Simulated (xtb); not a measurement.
cyclohexanone (C6H10O), singlet, geometry from GFN2-xTB; GFN2-xTB in xtb.

A correct input:

Here is a job for xtb.
```
$ xtb mol.xyz --gfn 2 --chrg 0 --uhf 0 --json

# file mol.xyz
17

O      2.25319886     0.38747361    -0.15059007
C      1.11141593     0.21481818     0.19248471
C      0.10583456     1.33600325     0.31546258
C     -1.14762441     1.02516163    -0.50667753
C     -1.74025140    -0.31820921    -0.09700492
C     -0.71145930    -1.42655699    -0.28893100
C      0.54707611    -1.14425040     0.53574342
H     -0.16716421     1.43383899     1.36918106
H      0.56339300     2.27052471    -0.01264100
H     -1.88087258     1.82167185    -0.36534325
H     -0.88337911     0.99815491    -1.56614608
H     -2.62673309    -0.52931101    -0.69820774
H     -2.04747157    -0.27979996     0.95085283
H     -1.13173332    -2.38929918     0.00864923
H     -0.44034152    -1.49219443    -1.34496861
H      1.30660714    -1.90714075     0.35839349
H      0.29215540    -1.14803285     1.59848700
```

It converges to -22.01905 Eh.

Edit:
```diff
-O      2.25319886     0.38747361    -0.15059007
-C      1.11141593     0.21481818     0.19248471
-C      0.10583456     1.33600325     0.31546258
-C     -1.14762441     1.02516163    -0.50667753
-C     -1.74025140    -0.31820921    -0.09700492
-C     -0.71145930    -1.42655699    -0.28893100
-C      0.54707611    -1.14425040     0.53574342
-H     -0.16716421     1.43383899     1.36918106
-H      0.56339300     2.27052471    -0.01264100
-H     -1.88087258     1.82167185    -0.36534325
-H     -0.88337911     0.99815491    -1.56614608
-H     -2.62673309    -0.52931101    -0.69820774
-H     -2.04747157    -0.27979996     0.95085283
-H     -1.13173332    -2.38929918     0.00864923
-H     -0.44034152    -1.49219443    -1.34496861
-H      1.30660714    -1.90714075     0.35839349
-H      0.29215540    -1.14803285     1.59848700
+O     4.25792875    0.73221900   -0.28457399
+C     2.10027172    0.40594753    0.36374339
+C     0.19999833    2.52468024    0.59613788
+C    -2.16869583    1.93727471   -0.95748177
+C    -3.28859853   -0.60132826   -0.18331273
+C    -1.34446323   -2.69580201   -0.54600046
+C     1.03382402   -2.16231987    1.01240834
+H    -0.31589457    2.70956300    2.58737722
+H     1.06465847    4.29066986   -0.02388803
+H    -3.55433405    3.44246089   -0.69039868
+H    -1.66934458    1.88623941   -2.95958716
+H    -4.96380614   -1.00025284   -1.31942141
+H    -3.86916052   -0.52874529    1.79685143
+H    -2.13866602   -4.51512108    0.01634468
+H    -0.83212487   -2.81983880   -2.54162232
+H     2.46912965   -3.60397370    0.67726554
+H     0.55209369   -2.16946767    3.02070264
```

Q: Predict the outcome of the edited job.

A: Coordinates in bohr were typed where the program reads ångström. The run ends without an error, but with the wrong result: -19.45345 Eh against -22.01905 Eh for the correct input (2.57 Eh). Signs: gap 0.01 eV in place of 3.83 eV; gradient norm 0.237 Eh/bohr in place of 0.000 Eh/bohr.

Edit:
```diff
-$ xtb mol.xyz --gfn 2 --chrg 0 --uhf 0 --json
+$ xtb mol.xyz --gfn 2 --chrg 0 --uhf 0 --solvent --json
```

Q: What does the program do after this edit?

A: An option is misspelt. The program ignores the option; the run is otherwise unchanged.

Edit:
```diff
-$ xtb mol.xyz --gfn 2 --chrg 0 --uhf 0 --json
+$ xtb mol.xyz --gfn 2 --json
+# file .CHRG
+1
+
```

Q: Predict the outcome of the edited job.

A: A .CHRG file left from another job sets the charge, as no --chrg was typed. The run ends without an error, but with the wrong result: -21.51795 Eh against -22.01905 Eh for the correct input (314.4 kcal/mol). Signs: gap 3.55 eV in place of 3.83 eV; gradient norm 0.074 Eh/bohr in place of 0.000 Eh/bohr.

Edit:
```diff
-$ xtb mol.xyz --gfn 2 --chrg 0 --uhf 0 --json
+$ xtb mol.xyz --gfn 3 --chrg 0 --uhf 0 --json
```

Q: What does the program do after this edit?

A: --gfn 3 names no method. The program accepts it and gives the same energy as the correct input, -22.01905 Eh, so here the slip does no harm.
